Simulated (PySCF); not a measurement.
## Property card for `CC#C[C@H]1C=C[CH2][GeH2]1`

Compound: C7H10Ge.
SMILES with atom numbers: `[CH3:1][C:2]#[C:3][C@H:4]1[CH:5]=[CH:6][CH2:7][GeH2:8]1` (hydrogens: H9, H10, H11 on C1; H12 on C4; H13 on C5; H14 on C6; H15, H16 on C7; H17, H18 on Ge8)

Geometry (PBE0-D3(BJ)/def2-SVP, Å), atoms numbered from 1 in this order:
```
atom  x, y, z in Å
C1     3.1493   -0.3148   -0.2835
C2     1.7561   -0.3837   -0.6943
C3     0.5941   -0.4411   -1.0403
C4    -0.8054   -0.5036   -1.4274
C5    -1.5987   -1.5365   -0.6538
C6    -2.6775   -1.1833    0.0572
C7    -3.1354    0.2471    0.1128
Ge8   -1.8258    1.1654   -1.0363
H9     3.4134    0.6913    0.0798
H10    3.8257   -0.5559   -1.1194
H11    3.3592   -1.0273    0.5303
H12   -0.8716   -0.7115   -2.5110
H13   -1.2555   -2.5767   -0.6817
H14   -3.2374   -1.9443    0.6134
H15   -3.1339    0.6339    1.1455
H16   -4.1651    0.3624   -0.2636
H17   -2.4550    1.7696   -2.3067
H18   -0.9755    2.2244   -0.3169
```

Among its groups: alkyne and C=C double bond.

From PBE0-D3(BJ)/def2-SVP geometry optimisation, gas phase (PySCF):

* Point group: C1
* Rotational constants A, B, C: 2.562, 0.829, 0.688 GHz

From CAM-B3LYP/def2-SVPD ground state, ΔSCF and vertical TDDFT (core frozen in the response) (PySCF):

- Dipole moment: 0.38 D
- HOMO energy: -7.94 eV
- LUMO energy: 1.07 eV
- HOMO–LUMO gap: 9.01 eV
- Lowest singlet excitation: 6.01 eV (206 nm, f = 0.011)
- Strongest line among the 10 lowest singlet transitions: S9 at 7.15 eV (173 nm, f = 0.132)
- Lowest triplet excitation (Tamm–Dancoff): 4.33 eV
- Static isotropic polarisability: 111.9 au
- Vertical ionisation energy: 8.59 eV
- Electronic spatial extent ⟨r²⟩ about the centre of nuclear charge: 1688 bohr²

B97-2/pcSseg-1 ground state and GIAO shieldings, non-relativistic (PySCF):

* 13C chemical shifts (computed TMS as zero) by class: 139.5 (C5), 136.1 (C6), 82.6 (C3), 77.6 (C2), 22.2 (C4), 17.2 (C7), 5.7 (C1) ppm
* 1H chemical shifts (computed TMS as zero) by class: 5.94 (H14), 5.90 (H13), 4.48 (H17), 4.32 (H18), 2.89 (H12), 1.86 (H9/H10/H11), 1.85 (H15), 1.69 (H16) ppm
* Isotropic shieldings of nuclei other than C and H, by class: 1415 (Ge8) ppm

From B3LYP/pcJ-1 Ge:pcSseg-1 indirect spin-spin coupling, non-relativistic, gas phase; spin–dipole term left out (PySCF):

- Largest of the computed one-bond spin–spin couplings (means over like bonds): 13C–13C +201.4 (C2–C3), 13C–1H +172.4 (C5–H13), 13C–1H +166.9 (C6–H14), 13C–1H +143.3 (C4–H12), 13C–1H +140.2 (C7–H16), 13C–1H +139.9 (C7–H15), 13C–1H +137.2 (C1–H9 and 2 like it), 13C–13C +79.5 (C3–C4) Hz

Monoisotopic mass from the formula: 167.9994 u.

The 10 singlets span 6.01 to 7.21 eV, and their oscillator strengths add up to 0.27. No computed singlet falls in the visible range (750 to 380 nm, 1.65 to 3.26 eV); S1 lies 2.75 eV above its blue end. The principal polarisabilities are 88.3, 101.5 and 145.9 au; their mean is the isotropic value. With B = h/(8π²I), that is 505.379 GHz u Å² over I, the principal moments of inertia are 197.3, 609.5 and 734.4 u Å² (most abundant isotopes). The ΔSCF ionisation energy exceeds −ε(HOMO) by 0.65 eV with CAM-B3LYP. The dipole matches unit charges of opposite sign 0.08 Å apart (1 e·Å = 4.8032 D).

 Relativistic effects, spin–orbit coupling among them, are left out although an element past zinc is present. Atoms bound to Ge lack the heavy atom's spin–orbit term in their shielding, so their NMR values are less reliable.

For the geometry optimisation (PBE0-D3(BJ)/def2-SVP), on Arm Neoverse N1, one thread, no GPU, shared host, this took 3.6 min of wall time and 0.80 GiB of memory at its peak.
